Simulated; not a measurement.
Reactions of `CB(Cl)[SeH]`.

Isolated molecules relaxed with PBE0-D4/def2-TZVP; ΔE leaves out vibrations. CCSD(T)/CBS adds triple-zeta CCSD(T) − MP2 to the extrapolated MP2 energy (def2 sets, frozen cores). This one scheme is used for every species. DFT in def2-TZVPP. For Ge, Se outer-core shells are correlated without core-valence functions, which leaves a few kJ/mol of doubt a bond. Scalar relativity is left out up to krypton. One conformer a species, not always the lowest.

```tsv
reaction	PBE-D4 (kJ/mol)	CCSD(T)/CBS(def2) (kJ/mol)
`CB(Cl)[SeH]` + `[SeH][SiH]([SeH])[SeH]` → `[SeH][Si]([SeH])([SeH])[SeH]` + `CBCl`	7	8
`CB(Cl)[SeH]` + `FC1NCO1` → `CN1COC1F` + `ClB[SeH]`	69	68
`CB(Cl)[SeH]` + HCl → `CB(Cl)Cl` + H₂Se	-15	-13
`CB(Cl)[SeH]` + `N=C=C[SiH3]` → `N=C=C([SiH3])[SeH]` + `CBCl`	115	116
`CB(Cl)[SeH]` + `C[C](=N)[GeH3]` → `C[B](Cl)[GeH3]` + `CC(=N)[SeH]`	72	84
`CB(Cl)[SeH]` + CH₄ → `CB(C)[SeH]` + HCl	89	86
`CB(Cl)[SeH]` + acetic acid → `CB(Cl)OC(C)=O` + H₂Se	-18	-26
`CB(Cl)[SeH]` + `CO[SiH](C)F` → `CO[Si](C)(F)[SeH]` + `CBCl`	11	10
`CB(Cl)[SeH]` + `C1[SiH2][SiH2]1` → `[SeH][SiH]1C[SiH2]1` + `CBCl`	10	8
`CB(Cl)[SeH]` + `N=C=O` → `CB(Cl)N=C=O` + H₂Se	-30	-31
```

Largest T1 diagnostic: 0.018, for `N=C=O`.

Wall-clock times of runs on species here: PBE0-D4/def2-TZVP vibrational analysis (19 runs), 1.5 s to 3.4 min each. They ran on 2 to 4 threads of various AMD EPYC and Arm Neoverse processors (where recorded), plus one NVIDIA H100 GPU for one of the runs. Some shared hosts and GPUs; development build.
